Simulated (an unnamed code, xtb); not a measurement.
One start relaxed at several levels (xtb for GFN2-xTB, else the unnamed code in def2-TZVP with def2 ECPs; the unnamed code runs restricted): [I3Si]+ (intended: bonds I1–Si2, Si2–I3, Si2–I4), bond Si2-I3 stretched by 0.5 A.

```xyz
4

I      1.6229    -1.8096     0.8909
Si    -0.0003    -0.0741     0.4234
I      0.7370     1.4316    -1.9526
I     -2.3596     0.4520     0.6383
```
Charge +1, spin multiplicity 1.

Bonds are judged by distance (1.2 times the sum of covalent radii, 1.32 for bridging hydrogen, 1.5 where pieces are held stiffly; atoms across a flat four-ring of two O, N, S or halogen bridges, and doubly bridged s-block atoms, are not joined).

```json
[
 {"level": "GFN2-xTB", "first stationary point": "minimum", "lowering from it (kcal/mol)": "0.0", "final structure": "same bonds", "point group": "D3h", "I–Si bonds (Å)": "2.414 to 2.415", "lowest mode (cm⁻¹)": "60", "rough cost (core-s, shared machine)": "-"},
 {"level": "PBE", "first stationary point": "minimum", "lowering from it (kcal/mol)": "0.0", "final structure": "same bonds", "point group": "D3h", "I–Si bonds (Å)": "2.362", "lowest mode (cm⁻¹)": "75", "rough cost (core-s, shared machine)": "90"},
 {"level": "PBE0", "first stationary point": "minimum", "lowering from it (kcal/mol)": "0.0", "final structure": "same bonds", "point group": "D3h", "I–Si bonds (Å)": "2.340", "lowest mode (cm⁻¹)": "78", "rough cost (core-s, shared machine)": "200"}
]
```
